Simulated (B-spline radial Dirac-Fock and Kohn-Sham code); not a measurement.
**Form factor and incoherent scattering function of Bh³⁵⁺**

System: the Bh³⁵⁺ ion, configuration 1s2 2s2 2p6 3s2 3p6 3d10 4s2 4p6 4d10 4f14 5s2 5p6 5d4 (predicted ground configuration).

Input file task.json (cfg lists n, l and occupation; rrms is the nuclear radius in fm):

```json
{"items": [{
  "Z": 107,
  "q": 35,
  "cfg": [[1, 0, 2], [2, 0, 2], [2, 1, 6], [3, 0, 2], [3, 1, 6], [3, 2, 10], [4, 0, 2], [4, 1, 6], [4, 2, 10], [4, 3, 14], [5, 0, 2], [5, 1, 6], [5, 2, 4]],
  "A": 270,
  "rrms": 5.9733,
  "do": ["scatter"],
  "s": [0.0, 0.08, 0.09, 0.12, 0.15, 0.18, 0.23, 0.28, 0.35, 0.44, 0.55, 0.69, 0.86, 1.07, 1.34, 1.67, 2.08, 2.59, 3.23, 4.03, 5.03, 6.28, 7.83],
  "pz": [0, 0.1, 0.2, 0.3, 0.4, 0.5, 0.6, 0.8, 1.0, 1.2, 1.4, 1.6, 1.8, 2.0, 2.5, 3.0, 4.0, 5.0, 7.0, 10.0, 15.0, 20.0, 30.0, 40.0, 60.0, 100.0],
  "hv_scatter": [1000, 2000, 5000, 8047.8, 30000, 50000, 100000, 500000]
}]}
```

Launch: `python xray_run.py task.json out`

Level of theory: relativistic Hartree-Fock (Dirac-Fock) wave functions, averaged over the configuration; a radial finite-basis atomic code. f₀ is the Fourier transform of the spherical electron density, S the Waller-Hartree incoherent function, and s = sin θ/λ.

```
s (Å⁻¹)      f₀       S
      0  72.000   0.000
   0.08  71.681   0.263
   0.09  71.597   0.332
   0.12  71.287   0.586
   0.15  70.891   0.906
   0.18  70.414   1.288
   0.23  69.444   2.051
   0.28  68.274   2.949
   0.35  66.340   4.381
   0.44  63.444   6.420
   0.55  59.481   9.045
   0.69  54.156  12.381
   0.86  47.854  16.271
   1.07  40.978  20.760
   1.34  33.938  25.855
   1.67  27.518  30.913
   2.08  21.708  36.019
   2.59  16.951  41.500
   3.23  13.700  47.379
   4.03  11.256  52.929
   5.03   8.645  57.445
   6.28   6.331  61.130
   7.83   4.985  64.177
```

f₀ starts at the number of electrons, 72, and has fallen to half at s ≈ 1.26 Å⁻¹. The sum of ⟨r²⟩ over the electrons is 6.787 bohr².

Values without a named source are computed, but for edge energies of neutral atoms, which are taken from tables.
